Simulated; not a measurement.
## Energy profile

The step: CH₈SSi₂ ([CH3][SiH]([SiH3])[SH]) → Si₂H₄S ([SiH3][SiH][S]) + CH₄; bonds formed: C2–H4; bonds broken: Si1–C2, S3–H4 (atoms numbered as in the saddle structure below).

```xyz
12
angstrom
Si -0.0184 -0.1744 -0.9833
C 0.8448 1.3107 0.2318
S 1.6930 -0.9391 -1.7683
H 1.4845 0.4647 -0.6046
H -0.9064 0.6846 -1.8192
Si -1.2308 -1.3538 0.6392
H 0.9522 0.9408 1.2489
H -0.0524 1.9283 0.1232
H 1.6796 1.9808 -0.0078
H -2.2812 -0.4999 1.2611
H -0.2899 -1.8182 1.6915
H -1.8751 -2.5242 -0.0126
```

Electronic energies by CCSD(T) at an estimated basis limit (MP2 extrapolated from triple and quadruple zeta, plus CCSD(T) − MP2 in triple zeta), on PBE0-D4/def2-TZVP structures; CH8SSi2, closed shell; no counterpoise correction. Program: an electronic-structure code. Basis: def2-TZVPP and def2-QZVPP. Cores are frozen in the correlated methods. Extrapolation: Hartree–Fock as exp(−7.88 √X), correlation as X^−2.97.

(1) Give the profile in eV, counted from the start structure. (Judge from chemistry; the value comes from the calculation.)

T1 diagnostic: at most 0.018.

Answers

(1) Computed:
| point | eV |
| --- | --- |
| start structure | 0.000 |
| saddle | 2.421 |
| end structure | 0.988 |
| separated: Si2H4S (linked as [SiH3][SiH][S]; Si1, S3, H5, Si6, H10, H11, H12; singlet) + CH4 (C2, H4, H7, H8, H9; singlet) | 1.062 |

For scale, one of the runs: CCSD(T)/def2-TZVPP, 269 basis functions, launched by `dft run in.yaml --threads 4 --pin off --events-out ev --progress --plain --max-ram 9574MiB`. Time: 2 min of wall clock on 4 CPU threads of an Arm Neoverse V2; the host was shared. Peak host memory: 6.2 GiB.
